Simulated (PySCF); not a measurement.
PySCF input:

```python
from pyscf import gto, scf, dft

mol = gto.M(
    atom='''
    B    -0.78702165   -0.07364242   -0.22743034
    N     0.62685766   -0.01379380    0.05455992
    H    -1.46393857   -0.58590109    0.67348775
    H    -1.34791632    1.02958718   -0.25110516
    H     1.02167315    0.43014852    0.87977821
    H     1.33728634   -0.40906593   -0.54692852
    ''',
    basis='def2-tzvpd',
    charge=0,
    spin=2,
    verbose=4,
)

mf = dft.UKS(mol, xc='pw6b95').density_fit(auxbasis='def2-universal-jkfit')
mf.grids.level = 3
mf.conv_tol = 1e-9
mf.max_cycle = 100
mf.max_memory = 1500
mf.kernel()
if not mf.converged:
    mf = mf.newton()
    mf.kernel(mf.make_rdm1())
for _ in range(2):
    mo, _, stable, _ = mf.stability(return_status=True)
    if stable:
        break
    mf.kernel(mf.make_rdm1(mo, mf.mo_occ))
mf.analyze()
```

**Question.** Predict the final energy.

**Answer.** -82.01775 Eh (PW6B95/def2-TZVPD).
